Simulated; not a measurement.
Values are calculated unless marked as measured or tabulated.
Ac3+, configuration [Rn].

Code: a radial shooting solver on a logarithmic mesh with Libxc functionals. Model: scalar-relativistic Kohn-Sham, LDA (Slater exchange, Perdew-Wang correlation), spin-unpolarised, spherical densities, finite nucleus; Fermi nuclear charge, rms radius 5.6697 fm.

Energy parts (eV):
part                       energy
total                  -698711.26
kinetic                 809949.38
electron-nucleus      -1757162.66
Hartree                 260232.84
exchange-correlation    -11730.81

Orbitals (lengths in bohr, moments of r in powers of bohr; r(max) is where P^2 peaks):
orbital  occ.  eigenvalue (eV)       <r^4>      <r>    r(max)
1s          2        -106931.6   2.339e-07  0.01434  0.008625
2s          2        -19762.52  0.00003254  0.06025   0.05084
2p          6        -16617.04  0.00002866  0.05564   0.04304
3s          2        -4944.782    0.001152   0.1554    0.1436
3p          6        -4063.438    0.001341   0.1588    0.1455
3d         10        -3255.545    0.001032   0.1443    0.1187
4s          2        -1244.331     0.02381   0.3380    0.3205
4p          6        -955.8304     0.03263   0.3628    0.3410
4d         10        -651.2242     0.04167   0.3775    0.3447
4f         14        -323.2721     0.05185   0.3787    0.3016
5s          2        -284.6405      0.4568   0.7138    0.6735
5p          6        -197.1990      0.7581   0.8043    0.7481
5d         10        -102.2140       1.681   0.9603    0.8571
6s          2         -62.4457       11.19    1.586     1.457
6p          6         -41.4654       24.68    1.921     1.733

The highest occupied level is 6p at -41.465 eV. The density falls to 0.001 e/bohr^3 at r = 3.69 bohr. For comparison, the ionisation energy in NIST's Atomic Spectra Database is 45 eV (semi-empirical). In exact Kohn-Sham theory the highest level is minus the ionisation energy, but local and semilocal functionals leave it too shallow, through self-interaction and a potential that decays too fast; potentials with the right tail come closer.

Beside tabulated values, note that scalar-relativistic runs lack spin-orbit coupling.

The calculation behind this took 0.16 s of wall time on one thread (processor not recorded).
